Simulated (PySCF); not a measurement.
**How the method moves the HOMO and LUMO of `CO[SiH2]CC#N`**

Compound: C3H7NOSi.
Cartesian coordinates in Å at the PBE0-D3(BJ)/def2-SVP level; atoms count from 1:
```xyz
13
C3H7NOSi angstrom
C      2.5319   -0.2615   -0.1456
O      1.2479    0.3002   -0.1319
Si    -0.1800   -0.5436   -0.1332
C     -1.4976    0.8145   -0.1356
C     -2.8403    0.2746   -0.1199
N     -3.8994   -0.1941   -0.1082
H      3.2718    0.5526   -0.1510
H      2.7193   -0.8864    0.7464
H      2.7020   -0.8829   -1.0433
H     -0.3228   -1.3910    1.0879
H     -0.3166   -1.3929   -1.3536
H     -1.3382    1.4572    0.7455
H     -1.3538    1.4420   -1.0301
```

Basis pcSseg-1 throughout (PySCF), one geometry. Isolated species at its PBE0-D3(BJ)/def2-SVP geometry (one conformer only).

Question: How do the orbital energies, the gap and the dipole change with the method?

Answer: 
```tsv
method	kind	HOMO (eV)	LUMO (eV)	gap (eV)	μ (D)	SCF cycles
BLYP	GGA	-6.89	-0.53	6.36	4.60	16
OPBE	GGA	-6.98	-0.45	6.53	4.54	15
PBE	GGA	-6.99	-0.70	6.29	4.61	16
B97-D	GGA	-7.04	-0.53	6.52	4.64	16
LDA	LDA	-7.08	-1.01	6.07	4.75	15
KT2	GGA	-7.11	-0.88	6.23	4.58	16
BP86	GGA	-7.11	-0.77	6.34	4.67	15
KT3	GGA	-7.14	-0.67	6.47	4.48	15
B97-2	global hybrid	-8.29	0.24	8.53	4.68	14
B3LYP	global hybrid	-8.30	0.01	8.31	4.69	14
PBE0	global hybrid	-8.55	0.21	8.76	4.70	13
mPW1PW91	global hybrid	-8.59	0.24	8.83	4.72	14
CAM-B3LYP	range-separated hybrid	-9.97	1.27	11.24	4.72	14
BHandHLYP	global hybrid	-10.04	1.14	11.18	4.78	13
wB97X-D	range-separated hybrid	-10.47	2.00	12.47	4.75	14
LC-wPBE	range-separated hybrid	-11.32	2.50	13.82	4.74	14
HF	Hartree–Fock	-11.89	3.47	15.37	4.94	12
```

The HOMO spans 5.00 eV, from BLYP down to HF, and the gap runs from 6.07 eV (LDA) to 15.37 eV (HF). Over the methods BLYP (0 %), OPBE (0 %), PBE (0 %), B97-D (0 %), LDA (0 %), KT2 (0 %), BP86 (0 %), KT3 (0 %), B97-2 (21 %), B3LYP (20 %), PBE0 (25 %), mPW1PW91 (25 %), BHandHLYP (50 %), HF (100 %), a straight line through the gap against the share of exact exchange rises by 0.92 eV for each 10 % (correlation coefficient 0.998). The dipole ranges from 4.48 D (KT3) to 4.94 D (HF). This basis has no diffuse functions.

Timing: 17 timed runs behind this (inputs of 13 atoms) took 9 to 32 s of wall time each (median 24 s), on one thread of Arm Neoverse N1. Among them: HF/pcSseg-1 NMR shielding, 9 s; B97-2/pcSseg-1 NMR shielding, 17 s; LDA/pcSseg-1 NMR shielding, 21 s; KT3/pcSseg-1 NMR shielding, 25 s; B97-D/pcSseg-1 NMR shielding, 26 s; LC-wPBE/pcSseg-1 NMR shielding, 32 s. The times give a sense of scale, and aren't a controlled comparison. The hosts were shared with other jobs, which can slow a run.
